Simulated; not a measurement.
Polarisabilities and homonuclear dispersion coefficients (atomic units). Calculated with a radial shooting solver on a logarithmic mesh with Libxc functionals: scalar-relativistic Kohn-Sham, LDA (Slater exchange, VWN5 correlation), spin-unpolarised, spherical densities, finite nucleus; Fermi nuclear charge, rms radius of each element as measured or else 0.836 A^(1/3) + 0.57 fm. Response by self-consistent Sternheimer equations with the Hartree and adiabatic LDA kernel, the relativistic mass of each level held fixed and spin-orbit coupling left out. For heavy and open-shell atoms this level of theory can miss by tens of per cent. "Uncoupled" leaves out the induced potential. Quadrupole and octupole values are given only where no p, d or f shell is open.

| species | configuration | alpha1 (bohr^3) | alpha1, uncoupled | alpha2 (bohr^5) | alpha3 (bohr^7) | C6 | C8 | recommended alpha1 |
|---|---|---|---|---|---|---|---|---|
| No+ | [Rn] 5f14 7s1 | 41.04 | 67.33 | 537.6 | 6022 | 336.7 | 18360 | - |
| Os | [Xe] 4f14 5d6 6s2 | 49.88 | 104.2 | - | - | 564.0 | - | 57 +/- 3 |
| Be | [He] 2s2 | 43.77 | 80.49 | 369.5 | 5889 | 263.6 | 13530 | 37.74 +/- 0.03 |
| O | [He] 2s2 2p4 | 6.013 | 7.211 | - | - | 18.40 | - | 5.3 +/- 0.2 |
| Sc | [Ar] 3d1 4s2 | 114.2 | 220.6 | - | - | 1390 | - | 97 +/- 10 |
| O2+ | [He] 2s2 2p2 | 1.666 | 2.523 | - | - | 2.272 | - | - |

Recommended values: Schwerdtfeger and Nagle, table of static dipole polarisabilities (2023 update), measured or computed.

Beside tabulated values, note that spin-unpolarised runs miss the spin-polarisation part of the exchange energy of open shells.

Cost: 6 timed runs behind this took 0.07 to 0.99 s of wall time each (median 0.21 s), on one thread (processor not recorded).
